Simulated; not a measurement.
Reading a saddle point

A first-order saddle point of C3H11AlO, closed shell, PBE0-D4/def2-TZVP, with one imaginary mode of 1160i cm⁻¹:

| atom | x (Å) | y (Å) | z (Å) |
| --- | --- | --- | --- |
| Al1 | -0.2073 | 0.1291 | -0.2048 |
| C2 | 1.5394 | -0.4401 | 0.8819 |
| C3 | -0.0674 | -0.4401 | -2.0655 |
| C4 | -1.8205 | -0.1083 | 0.8796 |
| H5 | 1.1653 | 0.9804 | 0.6055 |
| O6 | 0.5494 | 1.8410 | 0.0855 |
| H7 | 2.4873 | -0.5252 | 0.3457 |
| H8 | 1.0960 | -1.4488 | 0.8700 |
| H9 | 1.7473 | -0.2539 | 1.9395 |
| H10 | -0.1818 | -1.5241 | -2.1691 |
| H11 | -0.8482 | 0.0194 | -2.6808 |
| H12 | 0.8960 | -0.1692 | -2.5069 |
| H13 | -2.6626 | 0.4655 | 0.4768 |
| H14 | -1.6839 | 0.2030 | 1.9203 |
| H15 | -2.1409 | -1.1553 | 0.8992 |
| H16 | 0.1319 | 2.4265 | 0.7232 |

Program: an electronic-structure code. Basis: def2-TZVPP and def2-QZVPP. Cores are frozen in the correlated methods. Extrapolation: Hartree–Fock as exp(−7.88 √X), correlation as X^−2.97.

(1) Which contacts change along the imaginary mode, and what lies on either side? (Judge from chemistry; the calculation decides.)

(2) Which side is lower, and how far does the saddle lie above each? (An estimate is asked for; the value comes from the calculation.)

No T1 diagnostic of these runs exceeds 0.011.

## Answers

(1) Computed: The step is C₃H₉Al ([CH3][Al]([CH3])[CH3]) + H₂O → C₂H₇AlO ([CH3][Al]([CH3])[OH]) + CH₄, with the molecules in contact on both sides. Shortening one way: Al1–O6, C2–H5; lengthening the same way: Al1–C2, H5–O6.
```tsv
pair	one side (Å)	saddle (Å)	other side (Å)
Al1–O6	2.06	1.89	1.71
C2–H5	2.81	1.49	1.09
Al1–C2	1.98	2.13	3.11
H5–O6	0.96	1.18	2.74
```

(2) By the calculation: The side with Al1–O6, C2–H5 short is lower by 0.899 eV; the saddle lies 1.607 eV above it and 0.708 eV above the other (CCSD(T) at an estimated basis limit (MP2 extrapolated from triple and quadruple zeta, plus CCSD(T) − MP2 in triple zeta); electronic energies).

The step is the kind of ligand exchange by which a precursor binds to a hydroxyl group, or is hydrolysed, in atomic layer deposition of oxides.

Labels in which every atom is bracketed show which atoms are joined, not bond orders.

For scale, one of the runs: CCSD(T)/def2-TZVPP, 320 basis functions, launched by `dft run in.yaml --threads 8 --pin off --events-out ev --progress --plain --max-ram 19148MiB`. Hardware: 8 CPU threads of an Arm Neoverse V1, shared host. Wall time 4.2 min; peak host memory 13 GiB.
